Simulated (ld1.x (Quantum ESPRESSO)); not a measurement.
**Cutoff test, platinum, TM**

ld1.x (Quantum ESPRESSO) 7.5 input, shortened:

```
&input
   title='Pt', zed=78., rel=2, dft='PBESOL', iswitch=3,
   config='[Xe] 4f14 5d9 6s1 6p0', rel_dist='average'
 /
 &inputp
   pseudotype=2, tm=.true., lloc=1,
   nlcc=.true., rcore=1.85
 /
3
6S  1  0   1.00   0.00  2.50  2.50  0.0
5D  3  2   9.00   0.00  1.85  1.85  0.0
6P  2  1   0.00   0.00  3.60  3.60  0.0
 &test
   configts(1)='5d9 6s1 6p0'
 /
```

Open shells are filled in proportion to 2j + 1 (rel_dist='average').

The pseudo-atom Hamiltonian at the reference potential is diagonalised in spherical Bessel functions j_l(qr) that vanish at 20 bohr, with q² up to the cutoff. All-electron valence levels (Ry): 6s -0.4199, 5d3/2 -0.5148, 5d5/2 -0.4169, 6p1/2 -0.0860, 6p3/2 -0.0490.

Problem. How do the lowest levels (Ry) of each channel move with the cutoff, and are there ghosts?

Solution.

| cutoff (Ry) | s #1 | s #2 | d3/2 #1 | d5/2 #1 | d5/2 #2 | p1/2 #1 | p3/2 #1 | p3/2 #2 | f #1 | Σ f·Δε (mRy) |
| --- | --- | --- | --- | --- | --- | --- | --- | --- | --- | --- |
| 8 | -0.4152 | 0.0110 | 0.0636 | 0.0633 | 0.1376 | -0.0587 | -0.0587 | 0.0568 | 0.1143 | 4680.3 |
| 12 | -0.4160 | 0.0109 | 0.0447 | 0.0384 | 0.0853 | -0.0588 | -0.0588 | 0.0568 | 0.1143 | 4476.9 |
| 18 | -0.4192 | 0.0108 | -0.2647 | -0.2310 | 0.0692 | -0.0588 | -0.0588 | 0.0568 | 0.1143 | 1905.2 |
| 25 | -0.4197 | 0.0107 | -0.4335 | -0.3613 | 0.0685 | -0.0588 | -0.0588 | 0.0568 | 0.1143 | 593.3 |
| 30 | -0.4197 | 0.0107 | -0.4872 | -0.3995 | 0.0683 | -0.0588 | -0.0588 | 0.0568 | 0.1143 | 194.0 |
| 40 | -0.4199 | 0.0107 | -0.5134 | -0.4162 | 0.0683 | -0.0588 | -0.0588 | 0.0568 | 0.1143 | 8.9 |
| 50 | -0.4199 | 0.0107 | -0.5147 | -0.4168 | 0.0683 | -0.0588 | -0.0588 | 0.0568 | 0.1143 | 0.9 |
| 60 | -0.4199 | 0.0107 | -0.5147 | -0.4169 | 0.0683 | -0.0588 | -0.0588 | 0.0568 | 0.1143 | 0.7 |
| 400 | -0.4199 | 0.0107 | -0.5148 | -0.4169 | 0.0683 | -0.0588 | -0.0588 | 0.0568 | 0.1143 | 0.0 |

Result: no extra level below or beside the all-electron valence levels (s, d3/2, d5/2, p1/2, p3/2, f tested); 10 mRy is reached at 40 Ry and 1 mRy at 50 Ry.

Its largest configuration-test error is -1548 meV.

Time and hardware: the run behind this took 2.6 s on one thread (processor not recorded).
